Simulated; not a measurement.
Two members of one family (InMe3 adduct), computed with an electronic-structure code in the gas phase; def2 core potentials for In, no spin–orbit coupling. The two geometries come from different levels. Binding counts from free atoms in the multiplicity of their measured ground term, without zero-point energy. The structures are stationary points that may keep the symmetry of their start.

First: In(H2S)Me3 (singlet, charge 0, r2SCAN-D4/def2-SVP geometry).

```xyz
16

In    0.094   -0.088    0.432
S    -0.631    1.265   -2.074
H     0.377    0.694   -2.768
H    -1.502    0.300   -2.441
C    -1.771    0.423    1.447
H    -1.746    0.061    2.489
H    -2.643   -0.039    0.955
H    -1.919    1.515    1.477
C     1.892    1.112    0.752
H     2.364    0.838    1.710
H     1.649    2.186    0.796
H     2.636    0.951   -0.045
C     0.273   -2.035   -0.557
H     1.052   -2.025   -1.337
H    -0.680   -2.349   -1.013
H     0.556   -2.807    0.178
```

| level | HOMO (eV) | LUMO (eV) | gap (eV) | binding per atom (eV) |
| --- | --- | --- | --- | --- |
| PBE-D4/def2-SVP | -5.42 | -0.79 | 4.63 | 3.45 |
| PBE-D4/def2-TZVP | -5.56 | -1.30 | 4.26 | 3.45 |
| r2SCAN-D4/def2-TZVP | -5.77 | -1.01 | 4.76 | 3.42 |
| PBE0-D4/def2-SVP | -6.63 | 0.23 | 6.87 | 3.42 |
| r2SCAN0-D4/def2-TZVP | -6.86 | -0.11 | 6.75 | 3.40 |

Second: In(NHMe2)Me3 (singlet, charge 0, PBE-D4/def2-SVP geometry).

```xyz
23

In    0.209   -0.372   -1.101
N    -0.162    0.798    1.031
C     0.857    0.441    2.022
C    -1.535    0.596    1.505
H    -0.040    1.783    0.761
H     1.864    0.657    1.616
H     0.800   -0.647    2.229
H     0.729    0.985    2.988
H    -1.751    1.149    2.449
H    -2.249    0.920    0.724
H    -1.700   -0.484    1.690
C    -0.240   -2.394   -0.347
H    -0.044   -3.151   -1.135
H    -1.304   -2.492   -0.048
H     0.399   -2.651    0.524
C     2.314    0.247   -1.328
H     2.435    1.335   -1.150
H     2.671    0.041   -2.358
H     2.977   -0.300   -0.627
C    -1.350    0.735   -2.205
H    -1.278    1.825   -2.015
H    -2.367    0.394   -1.924
H    -1.234    0.583   -3.299
```

**Question.** Estimate the same table for the second.

**Answer.** 
| level | HOMO (eV) | LUMO (eV) | gap (eV) | binding per atom (eV) |
| --- | --- | --- | --- | --- |
| PBE-D4/def2-SVP | -5.17 | 0.01 | 5.18 | 3.76 |
| PBE-D4/def2-TZVP | -5.32 | -0.49 | 4.83 | 3.74 |
| r2SCAN-D4/def2-TZVP | -5.53 | 0.06 | 5.59 | 3.69 |
| PBE0-D4/def2-SVP | -6.37 | 0.87 | 7.24 | 3.72 |
| r2SCAN0-D4/def2-TZVP | -6.62 | 0.67 | 7.29 | 3.66 |

Cost: 16 timed runs behind this (inputs of 16 to 23 atoms) took 1.2 to 46 s of wall time each (median 4 s), on 2 threads of AMD EPYC 7R13, plus one NVIDIA H100 GPU for 8 of the runs. For example: PBE-D4/def2-SVP single point (2 runs, 16 to 23 atoms), 1.5 to 2 s each on 2 threads, plus one NVIDIA H100 GPU for one of the runs; PBE-D4/def2-TZVP single point (2 runs, 16 to 23 atoms), 3.2 to 4.8 s each on 2 threads, plus one NVIDIA H100 GPU for one of the runs; r2SCAN-D4/def2-TZVP single point (4 runs, 16 to 23 atoms), 2.8 to 46 s each on 2 threads, plus one NVIDIA H100 GPU for 2 of the runs; r2SCAN-D4/def2-SVP relaxation (16 atoms), 29 s on 2 threads. This isn't a like-for-like benchmark. The hosts and some GPUs were shared, and the program was a development build.
